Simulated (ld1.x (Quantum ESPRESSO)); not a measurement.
**Configuration tests for C (PAW)**

C (Z = 6), PAW, made with ld1.x (Quantum ESPRESSO) 7.5 (PBE, scalar-relativistic). Core none, reference 1s2 2s2 2p2. Waves: 1s (bound): rcut 0.50, rcutus 0.55 bohr; 2s (bound): rcut 0.50, rcutus 0.55 bohr; 2p (bound): rcut 1.65, rcutus 2.25 bohr; 2p channel at 1.2 Ry: rcut 1.65, rcutus 2.25 bohr. Local part: all-electron potential smoothed inside 0.45 bohr (lloc = -1). Core correction: none. Augmentation charge: PSQ, radius 0.40 bohr.

Energies are relative to the spin-unpolarised reference configuration 1s2 2s2 2p2; without spin polarisation the order of configurations can differ from experiment.

Its overlap operator is not positive definite in a basis up to 400 Ry (lowest eigenvalue p -14.15), so the file is unfit for use: the generalised eigenproblem breaks down once the basis is large enough, and its test numbers describe a broken file.

```
valence configuration  charge  ΔE all-electron (eV)  error AE − PS (meV)
          1s2 2s2 2p1      +1                10.862                 -224
          1s2 2s2 2p0      +2                35.018                 -0.1
          1s2 2s1 2p0      +3                83.212                 +0.6
        1s2 2s2 2p1.5    +0.5                 3.963                  -71
          1s2 2s0 2p4       0                16.975                  -22
          1s2 2s1 2p3       0                 8.478                 -3.7
        1s2 2s2 2p2.3    -0.3                -1.158                  -23
```

Levels in the configuration 1s2 2s0 2p4:

```
level  all-electron (eV)  pseudo (eV)
   1s           -275.225     -276.468
   2p             -6.092       -6.298
```

The ghost test of this file was not conclusive.

Cost: the calculation behind this took 2 s (wall time) on one thread (processor not recorded).
